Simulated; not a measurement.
A set of 12 reactions (ligand exchange), with CCSD(T)/CBS values in kJ/mol:

```json
{"reaction": "`B[SiH2][GeH3]` + HCl → `Cl[SiH2][GeH3]` + BH₃", "ΔE": "-97.5"}
{"reaction": "`OCCC[SiH3]` + `O[Si]F` → `F[Si]O[SiH3]` + `CCCO`", "ΔE": "-106.7"}
{"reaction": "`[F][Al]([SH])[Cl]` + `BN` → `B[NH][Al]([F])[SH]` + HCl", "ΔE": "88.4"}
{"reaction": "`CBB(C)F` + `[NH2][AlH2]` → `CB(F)[NH][AlH2]` + `BC`", "ΔE": "-147.7"}
{"reaction": "`OCS[SiH3]` + `C[SiH](N)[AlH2]` → `C[SiH]([AlH2])N[SiH3]` + `OCS`", "ΔE": "-13.4"}
{"reaction": "`C[O][MgH]` + H–F → `[F][MgH]` + CH₃OH", "ΔE": "-58.7"}
{"reaction": "`[SiH3][CH2][GaH][SH]` + H–F → `[F][GaH][SH]` + `C[SiH3]`", "ΔE": "-79.1"}
{"reaction": "`Cl[SiH2][GeH3]` + `CN[SiH2]F` → `CN([SiH2]F)[SiH2]Cl` + GeH₄", "ΔE": "-53.4"}
{"reaction": "`[BH2][Al]([CH3])[CH2]C` + `[OH][GeH3]` → `B[O][GeH3]` + `C[CH2][AlH][CH3]`", "ΔE": "-178.1"}
{"reaction": "`C[O][Al]([F])[Br]` + HBr → `[F][Al]([Br])[Br]` + CH₃OH", "ΔE": "-23.8"}
{"reaction": "`FB1B[SiH2]1` + NH₃ → `NB1B[SiH2]1` + H–F", "ΔE": "18.5"}
{"reaction": "`F[Si](F)(Cl)Br` + HCl → `F[Si](F)(Cl)Cl` + HBr", "ΔE": "-6.2"}
```

Program: an electronic-structure code. Geometries: PBE0-D4/def2-TZVP. ΔE: electronic, gas phase. CCSD(T)/CBS adds triple-zeta CCSD(T) − MP2 to the extrapolated MP2 energy (def2 sets, frozen cores). This one scheme is used for every species. DFT in def2-TZVPP. B3LYP here is the variant with VWN-RPA as its local correlation; programs differ in this. For Br, Ga, Ge, Mg outer-core shells are correlated without core-valence functions, which leaves a few kJ/mol of doubt a bond. Scalar relativity is left out up to krypton. Each species was taken in one conformer, which may not be the lowest. Close contacts that the SMILES don't draw, and that count in the energies: H···Al 2.02 Å in `B[NH][Al]([F])[SH]`; Al···F 2.01 Å in `CB(F)[NH][AlH2]`; H···Al 2.00 Å in `C[SiH]([AlH2])N[SiH3]`.

Give the mean, mean absolute and largest difference (level minus CCSD(T)/CBS, kJ/mol) for: PBE-D4, PBE0-D4, B3LYP-D4, ωB97M-V, r2SCAN, PBE0, B3LYP, MP2/def2-TZVPP, SCS-MP2/def2-TZVPP, HF/def2-QZVPP, MP2/def2-QZVPP, SCS-MP2/def2-QZVPP, HF/CBS(def2), CCSD/CBS(def2). (An estimate is asked.)

Computed: 
| level | mean | mean absolute | largest |
| --- | --- | --- | --- |
| PBE-D4 | 4.9 | 7.4 | 17.5 |
| PBE0-D4 | 2.5 | 5.2 | 10.8 |
| B3LYP-D4 | -0.4 | 5.2 | -16.4 |
| ωB97M-V | -2.3 | 4.3 | -14.5 |
| r2SCAN | -0.3 | 5.1 | -21.4 |
| PBE0 | 2.6 | 6.8 | 16.3 |
| B3LYP | 0.0 | 9.4 | -30.0 |
| MP2/def2-TZVPP | -2.7 | 3.6 | -9.6 |
| SCS-MP2/def2-TZVPP | -3.5 | 5.1 | -12.5 |
| HF/def2-QZVPP | -6.7 | 13.6 | -40.4 |
| MP2/def2-QZVPP | -2.6 | 3.2 | -9.2 |
| SCS-MP2/def2-QZVPP | -3.4 | 4.8 | -11.1 |
| HF/CBS(def2) | -6.8 | 13.7 | -40.7 |
| CCSD/CBS(def2) | -0.3 | 1.5 | -3.5 |

The largest T1 diagnostic in the set is 0.016, for `FB1B[SiH2]1` (customary mark 0.02).

CCSD(T)/CBS is a level of theory with its own doubt, and the functionals carry their triple-zeta basis error, so these figures describe this set and don't rank the functionals.

Wall times of runs on species here (2 to 15 atoms): PBE-D4/def2-TZVPP single point (41 runs), 0.2 to 6 s each on 2 to 4 threads, plus one NVIDIA H100 GPU for 2 of the runs; B3LYP-D4/def2-TZVPP single point (41 runs), 0.25 to 8 s each on 2 to 4 threads, plus one NVIDIA H100 GPU for 2 of the runs; wB97M-V/def2-TZVPP single point (41 runs), 0.55 to 17 s each on 2 to 4 threads, plus one NVIDIA H100 GPU for 2 of the runs; CCSD(T)/def2-QZVPP single point (15 runs), 0.75 to 87 s each on 2 to 4 threads, plus one NVIDIA H100 GPU for 4 of the runs; MP2/def2-QZVPP single point (25 runs), 4.5 to 39 s each on 2 to 4 threads, plus one NVIDIA H100 GPU for 2 of the runs; PBE0-D4/def2-TZVP vibrational analysis (34 runs), 1.2 s to 3.2 min each on 2 to 4 threads, plus one NVIDIA H100 GPU for one of the runs. They ran on various AMD EPYC, Arm Neoverse and Intel Xeon processors (where recorded). Some hosts and some GPUs were shared with other jobs. The program was a development build.
